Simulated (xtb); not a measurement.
Cl$_{4}$Zr, charge +1, doublet, geometry from GFN2-xTB (such geometries of metal compounds can be far from the true shape) (the multiplicity is a formal guess), atoms displaced at random by about 0.06 Å a coordinate; xtb with GFN2-xTB.

A correct input:

Input for xtb:
```
$ xtb mol.xyz --gfn 2 --chrg 1 --uhf 1 --opt --json

# file mol.xyz
5

Zr    -0.02928374     0.01652453    -0.04563904
Cl     1.86036706    -0.63373638    -1.37213813
Cl     0.58062268     0.49282923     2.16110904
Cl    -0.97713267     1.90683642    -0.93319149
Cl    -1.57136386    -1.79580203     0.04283947
```

It converges to -19.53631 Eh.

Edit:
```diff
-$ xtb mol.xyz --gfn 2 --chrg 1 --uhf 1 --opt --json
+$ xtb mol.xyz --gfn 3 --chrg 1 --uhf 1 --opt --json
```

**Question.** Predict the outcome of the edited job.

**Answer.** --gfn 3 names no method. The program accepts it and gives the same energy as the correct input, -19.53631 Eh, so here the slip does no harm.

Edit:
```diff
-$ xtb mol.xyz --gfn 2 --chrg 1 --uhf 1 --opt --json
+$ xtb mol.xyz --gfn 2 --chrg 1 --uhf 1 --opt --cycles 2 --json
```

**Question.** What happens when this is run?

**Answer.** --cycles 2 stops the optimiser early. The run doesn't converge: `*** FAILED TO CONVERGE GEOMETRY OPTIMIZATION IN 2 ITERATIONS ***`.

Edit:
```diff
-$ xtb mol.xyz --gfn 2 --chrg 1 --uhf 1 --opt --json
+$ xtb mol.xyz --gfn 2 --chrg 1 --uhf 1 --opt --optimise --json
```

**Question.** Predict the outcome of the edited job.

**Answer.** An option is misspelt. The program ignores the option; the run is otherwise unchanged.
